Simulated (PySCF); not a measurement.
**Partial charges of `O=[PH]1CCP(C(F)(F)F)CC1`**

Compound: C₅H₉F₃OP₂.
SMILES with atom numbers: `[O:1]=[PH:2]1[CH2:3][CH2:4][P:5]([C:6]([F:7])([F:8])[F:9])[CH2:10][CH2:11]1` (hydrogens: H12 on P2; H13, H14 on C3; H15, H16 on C4; H17, H18 on C10; H19, H20 on C11)

Cartesian coordinates in Å at the GFN2-xTB level; atoms count from 1:
```
atom  x, y, z in Å
O1    -2.2009    0.3791   -1.5452
P2    -2.0625    0.0485   -0.1280
C3    -1.1516    1.3141    0.8396
C4     0.2730    1.3701    0.2951
P5     1.1599   -0.1898    0.7751
C6     2.6504    0.0604   -0.3592
F7     2.3454    0.3582   -1.6304
F8     3.4064   -1.0463   -0.3939
F9     3.4252    1.0561    0.0942
C10    0.2489   -1.3628   -0.3406
C11   -1.1765   -1.5292    0.1786
H12   -3.2712   -0.0999    0.5546
H13   -1.6599    2.2699    0.6830
H14   -1.1643    1.0779    1.9044
H15    0.2434    1.4714   -0.7962
H16    0.8184    2.2215    0.7148
H17    0.2215   -0.9714   -1.3643
H18    0.7786   -2.3210   -0.3418
H19   -1.1893   -1.7866    1.2385
H20   -1.7001   -2.3095   -0.3813
```

Density: PBE0/pcSseg-1 (PySCF); schemes: Mulliken, IAO, Hirshfeld and ESP-fitted. Isolated species at its GFN2-xTB geometry (one conformer only).

Tabulate the Mulliken, IAO, Hirshfeld and ESP-fitted charges.

In e:

| atom | environment | Mulliken | IAO | Hirshfeld | ESP-fitted |
| --- | --- | --- | --- | --- | --- |
| O1 | phosphoryl oxygen | -0.609 | -0.925 | -0.398 | -0.613 |
| P2 | phosphoryl phosphorus | +0.838 | +1.408 | +0.413 | +0.818 |
| C3 | sp3 carbon bound to phosphorus | -0.454 | -0.519 | -0.113 | -0.417 |
| C4 | sp3 carbon bound to phosphorus | -0.458 | -0.444 | -0.116 | +0.003 |
| P5 | phosphine phosphorus | +0.333 | +0.464 | +0.138 | -0.249 |
| C6 | CF3 carbon | +0.638 | +0.630 | +0.211 | +0.456 |
| F7 | fluorine of a CF3 group | -0.265 | -0.278 | -0.080 | -0.172 |
| F8 | fluorine of a CF3 group | -0.269 | -0.281 | -0.098 | -0.155 |
| F9 | fluorine of a CF3 group | -0.269 | -0.281 | -0.098 | -0.154 |
| C10 | sp3 carbon bound to phosphorus | -0.458 | -0.444 | -0.116 | +0.043 |
| C11 | sp3 carbon bound to phosphorus | -0.454 | -0.519 | -0.113 | -0.392 |
| H12 | P–H hydrogen | +0.028 | -0.100 | -0.006 | -0.066 |
| H13 | methylene hydrogen | +0.180 | +0.170 | +0.059 | +0.145 |
| H14 | methylene hydrogen | +0.155 | +0.152 | +0.043 | +0.143 |
| H15 | methylene hydrogen | +0.187 | +0.161 | +0.038 | +0.079 |
| H16 | methylene hydrogen | +0.177 | +0.162 | +0.046 | +0.106 |
| H17 | methylene hydrogen | +0.187 | +0.161 | +0.038 | +0.066 |
| H18 | methylene hydrogen | +0.177 | +0.162 | +0.046 | +0.092 |
| H19 | methylene hydrogen | +0.155 | +0.152 | +0.043 | +0.135 |
| H20 | methylene hydrogen | +0.180 | +0.170 | +0.059 | +0.133 |

Mean size of the charges over all atoms: IAO 0.379 e, Mulliken 0.324 e, ESP-fitted 0.222 e, Hirshfeld 0.114 e. Each set sums to the total charge, 0, to within 0.001 e. The Hirshfeld scheme weights the molecular density at each point by an atom's share of the summed free-atom densities.

Lowest charge. All schemes agree: Mulliken O1 (-0.609); IAO O1 (-0.925); Hirshfeld O1 (-0.398); ESP-fitted O1 (-0.613).

Highest charge. All schemes agree: Mulliken P2 (+0.838); IAO P2 (+1.408); Hirshfeld P2 (+0.413); ESP-fitted P2 (+0.818).

How closely do the schemes follow one another over all atoms?

Correlation coefficient and root-mean-square difference: IAO with Hirshfeld 0.98, 0.340 e; Mulliken with IAO 0.97, 0.153 e; Mulliken with Hirshfeld 0.94, 0.239 e; IAO with ESP-fitted 0.87, 0.276 e; Hirshfeld with ESP-fitted 0.86, 0.185 e; Mulliken with ESP-fitted 0.82, 0.215 e.

How many electrons does the IAO scheme count on F7?

Z − q = 9 − (-0.278) = 9.278.

Sum the charges by element, for elements with more than one atom.

```tsv
element	atoms	Mulliken	IAO	Hirshfeld	ESP-fitted
P	2	+1.171	+1.872	+0.551	+0.569
C	5	-1.186	-1.296	-0.246	-0.307
F	3	-0.803	-0.840	-0.275	-0.481
H	9	+1.427	+1.189	+0.369	+0.832
```

These values come from a run that also computed NMR shieldings. Hardware: one thread of an Arm Neoverse V1, on a shared host. Cost: 73 s of wall time (grids of density and orbitals included), 1.1 GiB resident at most.
